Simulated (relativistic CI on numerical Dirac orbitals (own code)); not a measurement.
**Electric-dipole transitions in Cn XCI**

These numbers are calculated, not measured: Dirac-Coulomb-Breit CI, orbitals from a KLI potential per configuration, QED by a radiative potential, unscaled Slater integrals (own radial code, finite nucleus).

Configuration list (outside the closed core [Ne]): 3s²3p⁶3d⁴, 3s²3p⁵3d⁵, 3s²3p⁴3d⁶, 3s3p⁶3d⁵, 3p⁶3d⁶, 3s3p⁵3d⁶, 3s²3p⁶3d³4s, 3s²3p⁶3d³4p, 3s²3p⁴3d⁵4s, 3s²3p⁶3d³4d, 3s²3p⁵3d⁴4s, 3s²3p⁶3d³4f, 3s²3p⁴3d⁵4p, 3s²3p⁶3d²4s², 3s²3p⁵3d⁴4p, 3s²3p⁶3d²4s4p, 3s²3p⁶3d²4s4d, 3s²3p⁶3d³5s, 3s²3p⁵3d³4s², 3s²3p⁶3d²4p², 3s²3p⁶3d³5p, 3s3p⁶3d⁴4s, 3s²3p⁶3d²4p4d, 3s²3p⁵3d³4s4p, 3s²3p⁶3d³5d, 3s²3p⁶3d³5g, 3p⁶3d⁵4s. Levels of other configurations are missing.

```
λ vac (nm)                Lower                 Upper   A (s⁻¹)        gf  Branching (%)
   0.35720   3s²3p⁶3d⁴ ³H5 [10]  3s²3p⁵3d⁵ ³F°4 [368]  1.08e+14  1.86e+00           37.0
   0.35748   3s²3p⁶3d⁴ ³G4 [14]  3s²3p⁵3d⁵ ³D°3 [371]  1.12e+14  1.50e+00           38.0
   0.35797    3s²3p⁶3d⁴ ³H4 [8]  3s²3p⁵3d⁵ ³D°3 [366]  9.88e+13  1.33e+00           34.4
   0.35853   3s²3p⁶3d⁴ ¹I6 [11]  3s²3p⁵3d⁵ ³G°5 [367]  1.88e+14  3.98e+00           64.3
   0.35975    3s²3p⁶3d⁴ ⁵D1 [2]  3s²3p⁵3d⁵ ³P°2 [349]  7.09e+13  6.88e-01           28.6
   0.36044    3s²3p⁶3d⁴ ¹G4 [3]  3s²3p⁵3d⁵ ³D°3 [350]  1.70e+14  2.32e+00           65.8
   0.36211    3s²3p⁶3d⁴ ³F3 [5]  3s²3p⁵3d⁵ ³D°3 [350]  6.93e+13  9.53e-01           26.8
   0.36258    3s²3p⁶3d⁴ ¹D2 [4]  3s²3p⁵3d⁵ ³P°2 [349]  9.58e+13  9.44e-01           38.7
   0.36281   3s²3p⁶3d⁴ ³F4 [19]  3s²3p⁵3d⁵ ³F°4 [368]  1.08e+14  1.91e+00           36.9
   0.36307    3s²3p⁶3d⁴ ³F3 [5]  3s²3p⁵3d⁵ ³P°2 [349]  8.09e+13  7.99e-01           32.6
   0.36372    3s²3p⁶3d⁴ ³H4 [8]  3s²3p⁵3d⁵ ³H°5 [359]  4.44e+13  9.68e-01           35.7
   0.36411   3s²3p⁶3d⁴ ³G4 [14]  3s²3p⁵3d⁵ ³H°4 [363]  8.85e+13  1.58e+00           72.0
   0.36440   3s²3p⁶3d⁴ ³H5 [10]  3s²3p⁵3d⁵ ³H°5 [359]  6.20e+13  1.36e+00           49.9
   0.36508   3s²3p⁶3d⁴ ¹I6 [11]  3s²3p⁵3d⁵ ³H°6 [358]  9.46e+13  2.46e+00           79.3
   0.37425  3s²3p⁵3d⁵ ³H°6 [30]    3s3p⁶3d⁵ ³G5 [376]  1.11e+14  2.56e+00           44.5
   0.37479  3s²3p⁵3d⁵ ³F°4 [16]    3s3p⁶3d⁵ ³D3 [353]  1.88e+14  2.77e+00           65.3
   0.37537  3s²3p⁵3d⁵ ⁵F°5 [32]    3s3p⁶3d⁵ ³F4 [375]  1.61e+14  3.05e+00           62.1
   0.37577  3s²3p⁵3d⁵ ⁷P°4 [27]    3s3p⁶3d⁵ ⁷S3 [373]  1.71e+14  2.53e+00           62.6
    1.1083   3s²3p⁶3d⁴ ¹I6 [11]  3s²3p⁵3d⁵ ¹H°5 [129]  1.04e+13  2.10e+00           90.6
    1.1110   3s²3p⁶3d⁴ ³H6 [26]  3s²3p⁵3d⁵ ³G°5 [196]  1.19e+13  2.43e+00           89.3
    1.1115    3s²3p⁶3d⁴ ³F3 [5]   3s²3p⁵3d⁵ ³D°2 [69]  1.09e+13  1.01e+00           95.6
    1.1130    3s²3p⁶3d⁴ ¹G4 [3]   3s²3p⁵3d⁵ ¹G°4 [64]  1.15e+13  1.92e+00           89.3
    1.1131    3s²3p⁶3d⁴ ⁵D1 [2]   3s²3p⁵3d⁵ ³D°1 [60]  1.19e+13  6.64e-01           98.5
    1.1146   3s²3p⁶3d⁴ ³H5 [10]  3s²3p⁵3d⁵ ³G°4 [124]  9.50e+12  1.59e+00           81.8
    1.1154    3s²3p⁶3d⁴ ¹G4 [3]   3s²3p⁵3d⁵ ³F°3 [63]  8.76e+12  1.14e+00           78.1
    1.1178    3s²3p⁶3d⁴ ³F3 [5]   3s²3p⁵3d⁵ ³F°3 [67]  9.00e+12  1.18e+00           81.1
    1.1205    3s²3p⁶3d⁴ ³P0 [1]   3s²3p⁵3d⁵ ³D°1 [22]  1.06e+13  5.98e-01           99.1
    1.1226    3s²3p⁶3d⁴ ¹D2 [4]   3s²3p⁵3d⁵ ³D°2 [65]  9.76e+12  9.22e-01           83.6
    1.1333   3s²3p⁶3d⁴ ³H5 [10]  3s²3p⁵3d⁵ ³H°5 [113]  8.17e+12  1.73e+00           82.5
    1.1352   3s²3p⁶3d⁴ ¹I6 [11]  3s²3p⁵3d⁵ ¹I°6 [114]  8.93e+12  2.24e+00           93.2
```

Terms are leading LS components. Brackets give the number of a level in order of energy, since labels repeat. The list gives strong lines, with weight on those to low levels, without lines whose two gauges differ by over a factor of 2.5, among the lowest 400 of 9888 levels, so that lines to higher ones, which can be the strongest, are missing. Levels whose partners in the same complex of configurations lie outside the list can be far off, and so can their lines. Rates are taken at the computed energies, electric ones in the length gauge.

At this charge energies of transitions that change n are usually good to better than 1 %, and those within a shell (Δn = 0) to a few per cent.

LS names give the leading component of a level, which can be under half, so a name can repeat, a term be missing and a line seem to break the LS rules.

The calculation behind this took 16 s of wall time on one thread (processor not recorded).
